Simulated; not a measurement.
The numbers below are computed, except where a source is named.
No3+, 99 electrons, occupied as [Rn] 5f12 7p1 (not the ground configuration). Code: a radial shooting solver on a logarithmic mesh with Libxc functionals. Model: scalar-relativistic Kohn-Sham, r2SCAN, spin-unpolarised, spherical densities, finite nucleus; meta-GGA in the generalised Kohn-Sham scheme; Fermi nuclear charge, rms radius 5.9 fm (estimated from 0.836 A^(1/3) + 0.57 fm).

Normalised radial functions P(r) = r R(r), r in bohr:

r	6p
0.001752	0.0085
0.002831	0.0176
0.004538	0.0352
0.007334	0.0680
0.01176	0.1191
0.019	0.1766
0.03071	0.1782
0.04923	0.0259
0.07956	-0.2271
0.1286	-0.1275
0.2061	0.3310
0.3331	-0.0074
0.5341	-0.5150
0.8631	0.4167
1.395	0.9785
2.236	0.4408
3.614	0.0519
5.84	0.0011
9.363	0.0000

6p: eigenvalue -62.308 eV, 4 radial nodes at r = 0.0517, 0.146, 0.332, 0.732 bohr, <r> = 1.46 bohr, 90 % of the charge inside 2.09 bohr.

The calculation behind this took 0.16 s on one thread (processor not recorded).
